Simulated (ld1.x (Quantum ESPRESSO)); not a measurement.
# Before and after: TM potential for neptunium (Np)

ld1.x (Quantum ESPRESSO) 7.5 input, shortened:

```
&input
   title='Np', zed=93., rel=1, dft='PBE', iswitch=3,
   config='[Rn] 5f4 6d1 7s2 7p0'
 /
 &inputp
   pseudotype=2, tm=.true., lloc=1,
   nlcc=.false.
 /
4
7S  1  0   2.00   0.00  3.10  3.10  0.0
6D  3  2   1.00   0.00  3.15  3.15  0.0
5F  4  3   4.00   0.00  1.10  1.10  0.0
7P  2  1   0.00   0.00  4.00  4.00  0.0
 &test
   configts(1)='5f4 6d1 7s2 7p0'
 /
```

Change: functional LDA (PZ).

Cutoffs: the cutoffs (Ry, on a coarse ladder) from which the occupation-weighted sum of valence levels, in a spherical-Bessel basis at the reference potential, stays within 10 and 1 mRy of its value at 400 Ry; they do not see the model core or the augmentation charge, which bear on the density cutoff. Errors are all-electron minus pseudo energies relative to the spin-unpolarised reference configuration.

Q: Predict the effect on cutoff, ghosts and configuration errors.

A: The potential gets neither clearly harder nor softer (160 Ry and 180 Ry → 160 Ry and 180 Ry); the number of tests that count goes from 6 to 7; of the 5 tests that both files solve, the error grows in 1 and shrinks in 2 by more than 15 % and 0.3 meV (median size 441.0 → 326.6 meV); neither file shows a bound ghost at the reference potential, the only one tested.

| quantity | base | changed |
| --- | --- | --- |
| cutoff, loose | 160 Ry | 160 Ry |
| cutoff, tight | 180 Ry | 180 Ry |
| bound ghosts | none | none |
| tests counted (converged, no solver errors) | 6 of 7 | 7 of 9 |
| error for 5f4 6d1 7s1 7p0, meV [ΔE 6.82 → 7.05 eV] | +6.3 | +7.6 |
| error for 5f4 6d1 7s0 7p0, meV [ΔE 19.07 → 19.60 eV] | +125 | +61 |
| error for 5f4 6d0 7s0 7p0, meV [ΔE 37.42 → 38.18 eV] | +441 | +327 |
| error for 5f3 6d0 7s0 7p0, meV [ΔE 71.62 → 72.63 eV] | -906 | -960 |
| error for 5f5 6d1 7s0 7p0, meV [ΔE 7.31 → 7.62 eV] | -690 | -724 |
| s: phases at 4.37 bohr within 0.05 rad from the reference energy up to (Ry; the scan ends near 5) | 0.4 | 0.4 |
| p: phases at 4.37 bohr within 0.05 rad from the reference energy up to (Ry; the scan ends near 5) | 0.9 | 0.9 |
| d: phases at 4.37 bohr within 0.05 rad from the reference energy up to (Ry; the scan ends near 5) | 0.4 | 0.4 |
| f: phases at 4.37 bohr within 0.05 rad from the reference energy up to (Ry; the scan ends near 5) | n/a | 0.1 |

Base: Tests not counted: 5f5 6d0 7s2 7p0 (solver errors, printed error -280 eV). These tests converged, but a pseudo level misses the all-electron one widely, so the file describes the atom poorly there or has found another state: 5f5 6d1 7s0 7p0: 5f by 1.4 eV. Changed file: Tests not counted: 5f4 6d2 7s0 7p0 (solver errors, printed error +8.4 meV); 5f4 6d1 7s1 7p0 (spin-polarised) (solver errors, printed error +6.3 eV). These tests converged, but a pseudo level misses the all-electron one widely, so the file describes the atom poorly there or has found another state: 5f5 6d1 7s0 7p0: 5f by 1.3 eV.

The phases are scanned on a grid, which can step over a narrow ghost, so a range of agreement may be shorter than given.

Cost: of two timed runs behind this, the shorter took 2.1 s of wall time and the longer 2.3 s, on one thread (processor not recorded).
